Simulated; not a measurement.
Results of a calculation; reference values are marked as such.
Dispersion coefficients C6 (hartree bohr^6) between ground-configuration atoms and ions, from the Casimir-Polder integral (3/pi) of alpha_A(iw) alpha_B(iw). Level of theory: scalar-relativistic Kohn-Sham, LDA (Slater exchange, Perdew-Wang correlation), spin-polarised, spherical densities, finite nucleus; Fermi nuclear charge, rms radius of each element as measured or else 0.836 A^(1/3) + 0.57 fm (a radial shooting solver on a logarithmic mesh with Libxc functionals). Response by self-consistent Sternheimer equations with the Hartree and adiabatic LDA kernel, the relativistic mass of each level held fixed and spin-orbit coupling left out.

| C6 | Kr | Rb+ | Sr2+ | Zr4+ | Nb5+ | Mo6+ | Tc7+ | Ru8+ |
|---|---|---|---|---|---|---|---|---|
| Kr | 140.9 |  |  |  |  |  |  |  |
| Rb+ | 88.76 | 57.59 |  |  |  |  |  |  |
| Sr2+ | 61.86 | 40.94 | 29.52 |  |  |  |  |  |
| Zr4+ | 35.19 | 23.89 | 17.57 | 10.75 |  |  |  |  |
| Nb5+ | 27.86 | 19.09 | 14.14 | 8.745 | 7.141 |  |  |  |
| Mo6+ | 22.56 | 15.57 | 11.60 | 7.240 | 5.933 | 4.945 |  |  |
| Tc7+ | 18.59 | 12.91 | 9.665 | 6.080 | 4.998 | 4.177 | 3.538 |  |
| Ru8+ | 15.54 | 10.85 | 8.158 | 5.167 | 4.260 | 3.569 | 3.029 | 2.599 |

Static polarisabilities (bohr^3): Kr ([Kr]) 18.08, Rb+ ([Kr]) 9.461, Sr2+ ([Kr]) 5.933, Zr4+ ([Kr]) 2.987, Nb5+ ([Kr]) 2.273, Mo6+ ([Kr]) 1.783, Tc7+ ([Kr]) 1.431, Ru8+ ([Kr]) 1.170. The combination rule 2 Ca Cb / ((alpha_b/alpha_a) Ca + (alpha_a/alpha_b) Cb) gives 11.53 for Mo6+-Sr2+, against 11.60 from the integral.

Time and hardware: 8 timed runs behind this needed 1.2 to 1.4 s of wall time each (median 1.3 s), on one thread (processor not recorded).
